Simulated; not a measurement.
Reactions of `BN([SiH2]C)C(C)(C)C`.

Calculated with an electronic-structure code (gas phase, PBE0-D4/def2-TZVP geometries, no zero-point term in ΔE). CBS: MP2 limit from def2 TZ/QZ plus the TZ coupled-cluster correction, frozen cores. This one scheme is used for every species, atoms too. For atomizations the MP2-based limit and the directly extrapolated one differ by several kJ/mol either way, and by 10 to 25 for some Ge, Se and Sn compounds, so smaller differences from it don't rank the levels. DFT in def2-TZVPP. Open shells (•) are unrestricted, without spin–orbit coupling. Spin–orbit coupling would lower the free atoms: a little for B, C, Si. def2 core potentials past Kr. For Hf, In outer-core shells are correlated without core-valence functions, so the limit isn't a true one: a few kJ/mol of doubt a bond, and 10 to 20 or more in all where bonds break to atoms. One conformer a species, not always the lowest.

```tsv
reaction	CCSD(T)/CBS(def2) (kcal/mol)
`BN([SiH2]C)C(C)(C)C` + `[NH2][In]([Cl])[Cl]` → `CC(C)(C)[NH][In]([Cl])[Cl]` + `BN[SiH2]C`	-3.7
`BN([SiH2]C)C(C)(C)C` + `[NH2][Hf]([F])([F])[F]` → `CC(C)(C)[NH][Hf]([F])([F])[F]` + `BN[SiH2]C`	?
`BN([SiH2]C)C(C)(C)C` + SiH₄ → `BN([SiH2][SiH3])C(C)(C)C` + CH₄	0.3
`BN([SiH2]C)C(C)(C)C` → B• + 5 C• + 16 H• + N• + Si•	2199.4
`BN([SiH2]C)C(C)(C)C` → `BN[SiH2]C` + `C=C(C)C`	15.6
```

Problem. Fill in the missing values. (An estimate is asked.)

Solution. The program gave: `BN([SiH2]C)C(C)(C)C` + `[NH2][Hf]([F])([F])[F]` → `CC(C)(C)[NH][Hf]([F])([F])[F]` + `BN[SiH2]C`: -4.8 kcal/mol.

Largest T1 diagnostic: 0.016, for `[NH2][Hf]([F])([F])[F]`.

Wall times of runs on species here (5 to 24 atoms): PBE0-D4/def2-TZVPP single point (10 runs), 0.25 to 12 s each on 2 to 5 threads, plus one NVIDIA H100 GPU for 4 of the runs; PBE0-D4/def2-TZVP vibrational analysis (6 runs), 1.7 s to 3.8 min each on 2 to 4 threads. They ran on AMD EPYC 7R13 or Arm Neoverse V1 (where recorded). Some hosts and some GPUs were shared, so the times are rough. The program was a development build.
